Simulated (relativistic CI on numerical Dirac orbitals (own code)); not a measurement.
Radial Dirac CI calculation of Cn3+.

Command:

```sh
python run_levels.py task.json out
```

Input:

```
atom Cn  Z=112  charge=3  electrons=109
nucleus A=285  rms_radius_fm=6.0716
hamiltonian dirac-coulomb  breit=on  qed=on  c_scale=1
orbitals kli  potential=per-configuration
slater_scale 1
correlation none
mixing on
grid step=0.0125 r_max=80.9
scf mixing=0.4 start=green max_iterations=150 tolerance=2e-08 node_fill=0.05
configurations
  [Rn] 5f14 6d7 7s2
end
```

Output:

```
SCF 1: [Rn] 5f14 6d7 7s2
 iter      energy (Ha)   residual   last orbital (Ha)
    1    -47237.741682   3.65e+00     -2.82446
    2    -47315.799055   1.63e+00     -1.85546
    3    -47324.445742   5.32e-01     -1.58524
    4    -47325.508505   1.61e-01     -1.60485
    5    -47325.559626   3.02e-02     -1.57378
    6    -47325.559605   1.45e-02     -1.56494
    7    -47325.562628   4.04e-03     -1.56755
    8    -47325.563862   8.40e-04     -1.56892
    9    -47325.563762   2.16e-04     -1.56863
   10    -47325.563717   6.02e-06     -1.56857
   11    -47325.563716   5.10e-07     -1.56856
   12    -47325.563716   1.05e-07     -1.56856
   13    -47325.563716   3.26e-09     -1.56856
orbital energies (Ha): 5f5/2 -4.2614  5f7/2 -4.0323  6s -6.4306  6p1/2 -5.0222  6p3/2 -3.3911  7s -1.5686  6d3/2 -1.7630  6d5/2 -1.6216
configuration averages (Ha): Dirac-Coulomb, Breit, QED
  6d7                         -47325.563716   79.703880   56.943536
levels: no., configuration, term, J, E (cm-1), weight
   1 6d7                    4F   9/2              0.0  0.71
   2 6d7                    2P   3/2          11768.1  0.47
   3 6d7                    2D   5/2          15777.4  0.43
   4 6d7                    4F   7/2          22732.0  0.91
   5 6d7                    4F   3/2          31293.5  0.43
   6 6d7                    2G   9/2          31441.9  0.41
   7 6d7                    4P   5/2          32844.4  0.62
   8 6d7                    4P   1/2          35954.1  0.58
   9 6d7                    2H   11/2         39123.3  1.00
  10 6d7                    2G   7/2          42819.3  0.65
  11 6d7                    2F   5/2          49994.6  0.76
  12 6d7                    2D   5/2          55479.2  0.50
  13 6d7                    4P   3/2          56194.3  0.36
  14 6d7                    2P   1/2          63028.4  0.58
lowest total energy -47189.113121 Ha
end: converged
```

With so few configurations and no correlation, terms lie too far apart (by 10 to 50 % or more near neutrality), their order can be wrong, and levels of other configurations are missing.
